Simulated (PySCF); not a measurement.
**`C[C@@H]1CCO[SiH2][C@@H](Cl)C1`: 4 charge schemes on one density**

Species: C6H13ClOSi.
Atom-mapped SMILES: `[CH3:1][C@@H:2]1[CH2:3][CH2:4][O:5][SiH2:6][C@@H:7]([Cl:8])[CH2:9]1` (hydrogens: H10, H11, H12 on C1; H13 on C2; H14, H15 on C3; H16, H17 on C4; H18, H19 on Si6; H20 on C7; H21, H22 on C9)

Cartesian coordinates in Å at the GFN2-xTB level; atoms count from 1:
```
atom  x, y, z in Å
C1     2.466    0.195   -0.517
C2     0.940    0.068   -0.480
C3     0.341    1.413   -0.050
C4    -1.141    1.597   -0.369
O5    -1.970    1.000    0.594
Si6   -2.268   -0.554    0.894
C7    -0.841   -1.674    0.264
Cl8   -1.141   -2.069   -1.467
C9     0.567   -1.114    0.427
H10    2.768    0.994   -1.190
H11    2.920   -0.730   -0.865
H12    2.853    0.416    0.476
H13    0.595   -0.155   -1.495
H14    0.480    1.556    1.024
H15    0.885    2.206   -0.568
H16   -1.390    2.664   -0.358
H17   -1.365    1.197   -1.363
H18   -2.311   -0.606    2.351
H19   -3.486   -0.999    0.223
H20   -0.880   -2.643    0.766
H21    1.282   -1.918    0.227
H22    0.684   -0.823    1.475
```

Density: PBE0/pcSseg-1 (PySCF); schemes: Mulliken, IAO, Hirshfeld and ESP-fitted. Isolated species at its GFN2-xTB geometry (one conformer only). GFN2-xTB frequencies show an imaginary mode (23i cm⁻¹), so this geometry is no minimum at that level.

Question: What partial charge does each atom carry?

Answer: In e:

```json
{"atom": "C1", "environment": "methyl carbon", "Mulliken": "-0.200", "IAO": "-0.413", "Hirshfeld": "-0.116", "ESP-fitted": "-0.703"}
{"atom": "C2", "environment": "sp3 CH carbon", "Mulliken": "-0.383", "IAO": "-0.103", "Hirshfeld": "-0.026", "ESP-fitted": "+0.334"}
{"atom": "C3", "environment": "ring CH2 carbon", "Mulliken": "-0.209", "IAO": "-0.273", "Hirshfeld": "-0.075", "ESP-fitted": "-0.276"}
{"atom": "C4", "environment": "sp3 carbon bound to oxygen", "Mulliken": "+0.141", "IAO": "-0.045", "Hirshfeld": "+0.012", "ESP-fitted": "+0.092"}
{"atom": "O5", "environment": "silyl ether oxygen", "Mulliken": "-0.639", "IAO": "-0.648", "Hirshfeld": "-0.228", "ESP-fitted": "-0.424"}
{"atom": "Si6", "environment": "oxygen-bound silicon", "Mulliken": "+0.935", "IAO": "+1.012", "Hirshfeld": "+0.387", "ESP-fitted": "+0.618"}
{"atom": "C7", "environment": "sp3 C–Cl carbon", "Mulliken": "-0.511", "IAO": "-0.388", "Hirshfeld": "-0.081", "ESP-fitted": "-0.315"}
{"atom": "Cl8", "environment": "alkyl chlorine", "Mulliken": "-0.140", "IAO": "-0.125", "Hirshfeld": "-0.053", "ESP-fitted": "-0.150"}
{"atom": "C9", "environment": "ring CH2 carbon", "Mulliken": "-0.122", "IAO": "-0.254", "Hirshfeld": "-0.075", "ESP-fitted": "-0.208"}
{"atom": "H10", "environment": "methyl hydrogen", "Mulliken": "+0.114", "IAO": "+0.138", "Hirshfeld": "+0.041", "ESP-fitted": "+0.181"}
{"atom": "H11", "environment": "methyl hydrogen", "Mulliken": "+0.117", "IAO": "+0.139", "Hirshfeld": "+0.041", "ESP-fitted": "+0.175"}
{"atom": "H12", "environment": "methyl hydrogen", "Mulliken": "+0.105", "IAO": "+0.134", "Hirshfeld": "+0.038", "ESP-fitted": "+0.161"}
{"atom": "H13", "environment": "methine hydrogen", "Mulliken": "+0.138", "IAO": "+0.132", "Hirshfeld": "+0.020", "ESP-fitted": "+0.039"}
{"atom": "H14", "environment": "methylene hydrogen", "Mulliken": "+0.118", "IAO": "+0.135", "Hirshfeld": "+0.037", "ESP-fitted": "+0.114"}
{"atom": "H15", "environment": "methylene hydrogen", "Mulliken": "+0.119", "IAO": "+0.136", "Hirshfeld": "+0.043", "ESP-fitted": "+0.082"}
{"atom": "H16", "environment": "methylene hydrogen", "Mulliken": "+0.115", "IAO": "+0.147", "Hirshfeld": "+0.045", "ESP-fitted": "+0.072"}
{"atom": "H17", "environment": "methylene hydrogen", "Mulliken": "+0.104", "IAO": "+0.126", "Hirshfeld": "+0.034", "ESP-fitted": "+0.055"}
{"atom": "H18", "environment": "Si–H hydrogen", "Mulliken": "-0.126", "IAO": "-0.147", "Hirshfeld": "-0.083", "ESP-fitted": "-0.122"}
{"atom": "H19", "environment": "Si–H hydrogen", "Mulliken": "-0.110", "IAO": "-0.145", "Hirshfeld": "-0.084", "ESP-fitted": "-0.118"}
{"atom": "H20", "environment": "methine hydrogen", "Mulliken": "+0.179", "IAO": "+0.168", "Hirshfeld": "+0.044", "ESP-fitted": "+0.181"}
{"atom": "H21", "environment": "methylene hydrogen", "Mulliken": "+0.128", "IAO": "+0.138", "Hirshfeld": "+0.037", "ESP-fitted": "+0.104"}
{"atom": "H22", "environment": "methylene hydrogen", "Mulliken": "+0.127", "IAO": "+0.136", "Hirshfeld": "+0.043", "ESP-fitted": "+0.110"}
```

Mean size of the charges over all atoms: IAO 0.231 e, Mulliken 0.222 e, ESP-fitted 0.211 e, Hirshfeld 0.075 e. Each set sums to the total charge, 0, to within 0.001 e. The ESP scheme is a least-squares fit of atom-centred charges to the potential on four shells outside the van der Waals surface, with the total charge fixed.

Lowest charge. The schemes don't all agree: Mulliken O5 (-0.639); IAO O5 (-0.648); Hirshfeld O5 (-0.228); ESP-fitted C1 (-0.703).

Highest charge. All schemes agree: Mulliken Si6 (+0.935); IAO Si6 (+1.012); Hirshfeld Si6 (+0.387); ESP-fitted Si6 (+0.618).

Question: How many electrons does the IAO scheme count on C3?

Answer: Z − q = 6 − (-0.273) ≈ 6.272.

Question: Sum the charges by element, for elements with more than one atom.

Answer: 
```
element  atoms  Mulliken     IAO  Hirshfeld  ESP-fitted
      C      6    -1.284  -1.475     -0.361      -1.076
      H     13    +1.129  +1.236     +0.255      +1.032
```

Question: How closely do the schemes follow one another over all atoms?

Answer: Correlation coefficient and root-mean-square difference: IAO with Hirshfeld 0.98, 0.209 e; Mulliken with IAO 0.95, 0.097 e; Mulliken with Hirshfeld 0.93, 0.205 e; IAO with ESP-fitted 0.87, 0.156 e; Hirshfeld with ESP-fitted 0.84, 0.189 e; Mulliken with ESP-fitted 0.73, 0.212 e.

These values come from a run that also computed NMR shieldings. On one thread of an Arm Neoverse N1, no GPU, on a shared host, this took 99 s wall and 1.1 GiB of memory at its peak.
